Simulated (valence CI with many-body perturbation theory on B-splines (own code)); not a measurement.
Level structure of Ds XXVIII

Method: valence CI with perturbative core correlation (CI+MBPT): five valence electrons over a frozen Dirac-Fock core [Xe] 4f14 5d10, a basis of 7 s, 7 p, 7 d, 7 f, 4 g, 2 h functions for each j, with the one-electron correlation potential Σ1, the two-electron term Σ2, the three-electron term Σ3, Breit, model QED; selected CI, second order for the rest, scaled by the run's own slope (own B-spline code, finite nucleus).

The last digits are not significant, and no measured levels were compared; by estimate large intervals hold to a few tenths of a per cent, small ones and those within an open d or f shell to about a per cent. Core correlation moves these levels by up to 25000 cm⁻¹, and in measured spectra 5 to 20 % of such shifts remained as error; rates that hang on mixing are uncertain with them. Among the levels kept, up to 390 cm⁻¹ of a level comes from second order outside the variational space, and about a tenth of that is noise between levels of different J, which matters for small intervals. The start configuration was taken from a lighter ion of the sequence.

Levels 1 to 45 of 46, with energies above the lowest level, (5f5/2^4 6s) J=7/2. "Leading %" is the weight of the configuration and term that name the level; weights of strongly mixed levels are sums over their largest components and can fall short. In the jj column 3d3/2^4 stands for four electrons in 3d with j = 3/2. Lifetimes count E1, E2, E3, M1 and M2 decay at the calculated energies, and are blank where another channel may lead or the interval is too uncertain; long ones can be off by a factor of two.

| No. | Configuration | Term | J | E (cm⁻¹) | Leading % | g | Lifetime | Leading jj |
| --- | --- | --- | --- | --- | --- | --- | --- | --- |
| 1 | 5f4 6s | 6I | 7/2 | 0.0 | 54 | 0.577 |  | 5f5/2^4 6s (85 %) |
| 2 | 5f3 6s2 | 4I° | 9/2 | 9670 | 62 | 0.806 | 8.09 s | 5f5/2^3 6s^2 (95 %) |
| 3 | 5f4 6s | 6I | 9/2 | 13018 | 32 | 0.924 | 11.3 ms | 5f5/2^4 6s (83 %) |
| 4 | 5f4 6s | 4F | 3/2 | 24415 | 41 | 0.579 | 39.5 s | 5f5/2^4 6s (93 %) |
| 5 | 5f4 6s | 4F | 5/2 | 28932 | 23 | 1.163 | 343 ms | 5f5/2^4 6s (90 %) |
| 6 | 5f5 | 4G° | 5/2 | 29245 | 32 | 0.725 | 3.77 ms | 5f5/2^5 (80 %) |
| 7 | 5f3 6s2 | 2D° | 3/2 | 34141 | 41 | 0.787 | 5.19 ms | 5f5/2^3 6s^2 (95 %) |
| 8 | 5f4 6s | 6I | 11/2 | 49568 | 66 | 1.041 | 384 μs | 5f5/2^3 5f7/2 6s (86 %) |
| 9 | 5f4 6s | 6I | 9/2 | 52409 | 48 | 0.932 | 234 μs | 5f5/2^3 5f7/2 6s (76 %) |
| 10 | 5f3 6s2 | 4G° | 5/2 | 54081 | 38 | 0.765 | 1.27 ms | 5f5/2^3 6s^2 (79 %) |
| 11 | 5f4 6s | 6F | 1/2 | 58138 | 69 | -0.411 | 731 μs | 5f5/2^3 5f7/2 6s (94 %) |
| 12 | 5f4 6s | 4G | 7/2 | 61137 | 27 | 0.950 | 351 μs | 5f5/2^3 5f7/2 6s (85 %) |
| 13 | 5f3 6s2 | 4I° | 11/2 | 61217 | 86 | 0.978 | 235 μs | 5f5/2^2 5f7/2 6s^2 (96 %) |
| 14 | 5f4 6s | 6F | 3/2 | 63760 | 38 | 0.746 | 248 μs | 5f5/2^3 5f7/2 6s (93 %) |
| 15 | 5f4 6s | 6I | 13/2 | 65278 | 41 | 1.052 | 5.41 ms | 5f5/2^3 5f7/2 6s (80 %) |
| 16 | 5f4 6s | 6G | 5/2 | 66709 | 42 | 0.901 | 452 μs | 5f5/2^3 5f7/2 6s (95 %) |
| 17 | 5f4 6s | 4P | 1/2 | 67517 | 45 | 2.569 | 5.67 ms | 5f5/2^4 6s (86 %) |
| 18 | 5f4 6s | 4I | 9/2 | 71099 | 43 | 1.010 | 302 μs | 5f5/2^3 5f7/2 6s (97 %) |
| 19 | 5f4 6s | 4K | 15/2 | 71866 | 32 | 1.054 | 94.7 ms | 5f5/2^3 5f7/2 6s (88 %) |
| 20 | 5f4 6s | 6F | 7/2 | 71961 | 37 | 1.279 | 295 μs | 5f5/2^3 5f7/2 6s (90 %) |
| 21 | 5f5 | 6H° | 7/2 | 72617 | 42 | 0.961 | 144 μs | 5f5/2^4 5f7/2 (86 %) |
| 22 | 5f4 6s | 4P | 5/2 | 74106 | 27 | 1.481 | 546 μs | 5f5/2^3 5f7/2 6s (89 %) |
| 23 | 5f4 6s | 4K | 11/2 | 74841 | 47 | 0.899 | 647 μs | 5f5/2^3 5f7/2 6s (92 %) |
| 24 | 5f3 6s2 | 2G° | 9/2 | 75160 | 33 | 1.001 | 61.6 μs | 5f5/2^2 5f7/2 6s^2 (91 %) |
| 25 | 5f5 | 6H° | 5/2 | 77145 | 22 | 0.934 | 162 μs | 5f5/2^4 5f7/2 (68 %) |
| 26 | 5f4 6s | 4K | 17/2 | 78515 | 28 | 1.093 | 135 ms | 5f5/2^3 5f7/2 6s (89 %) |
| 27 | 5f5 | 4F° | 3/2 | 79606 | 24 | 0.954 | 133 μs | 5f5/2^4 5f7/2 (64 %) |
| 28 | 5f4 6s | 4L | 13/2 | 81754 | 40 | 0.933 | 2.56 ms | 5f5/2^3 5f7/2 6s (88 %) |
| 29 | 5f3 6s2 | 2K° | 13/2 | 82618 | 45 | 1.015 | 3.78 ms | 5f5/2^2 5f7/2 6s^2 (81 %) |
| 30 | 5f4 6s | 2G | 7/2 | 82780 | 33 | 0.970 | 106 μs | 5f5/2^3 5f7/2 6s (85 %) |
| 31 | 5f4 6s | 4F | 3/2 | 83584 | 34 | 0.590 | 151 μs | 5f5/2^3 5f7/2 6s (92 %) |
| 32 | 5f4 6s | 4M | 15/2 | 84148 | 35 | 0.955 | 18.8 ms | 5f5/2^3 5f7/2 6s (94 %) |
| 33 | 5f3 6s2 | 4F° | 5/2 | 85239 | 53 | 1.013 | 93.0 μs | 5f5/2^2 5f7/2 6s^2 (76 %) |
| 34 | 5f3 6s2 | 2G° | 7/2 | 85440 | 48 | 1.026 | 22.2 μs | 5f5/2^2 5f7/2 6s^2 (88 %) |
| 35 | 5f3 6s2 | 4S° | 3/2 | 85963 | 30 | 1.245 | 330 μs | 5f5/2^2 5f7/2 6s^2 (68 %) |
| 36 | 5f5 | 6F° | 1/2 | 86577 | 40 | -0.125 | 155 μs | 5f5/2^4 5f7/2 (81 %) |
| 37 | 5f4 6s | 4G | 5/2 | 87209 | 40 | 0.911 | 15.0 μs | 5f5/2^3 5f7/2 6s (91 %) |
| 38 | 5f4 6s | 2F | 5/2 | 88228 | 29 | 1.010 | 40.5 μs | 5f5/2^3 5f7/2 6s (85 %) |
| 39 | 5f4 6s | 4G | 11/2 | 88916 | 27 | 1.174 | 316 μs | 5f5/2^3 5f7/2 6s (82 %) |
| 40 | 5f3 6s2 | 2L° | 15/2 | 90122 | 18 | 1.014 | 5.63 ms | 5f5/2^4 5f7/2 (56 %) |
| 41 | 5f4 6s | 4F | 3/2 | 91747 | 21 | 1.197 | 38.6 μs | 5f5/2^3 5f7/2 6s (93 %) |
| 42 | 5f5 | 6H° | 9/2 | 92621 | 31 | 1.032 | 192 μs | 5f5/2^4 5f7/2 (74 %) |
| 43 | 5f4 6s | 4I | 9/2 | 94741 | 23 | 1.046 | 413 μs | 5f5/2^3 5f7/2 6s (90 %) |
| 44 | 5f4 6s | 6G | 9/2 | 96018 | 19 | 1.183 | 610 μs | 5f5/2^3 5f7/2 6s (75 %) |
| 45 | 5f3 6s2 | 4G° | 7/2 | 96712 | 57 | 1.016 | 82.1 μs | 5f5/2^2 5f7/2 6s^2 (77 %) |

Where two levels of one J and parity lie close, their mixing, g and order are uncertain.

The ionisation energy to 5f4 5I_4 of the next ion comes out as 710.95 eV. All 46 levels together are meant to be complete up to 101500 cm⁻¹.

Timing: the run behind this took 23 min of wall time on one thread of Intel Xeon at 2.3 GHz. The host was shared with other jobs.
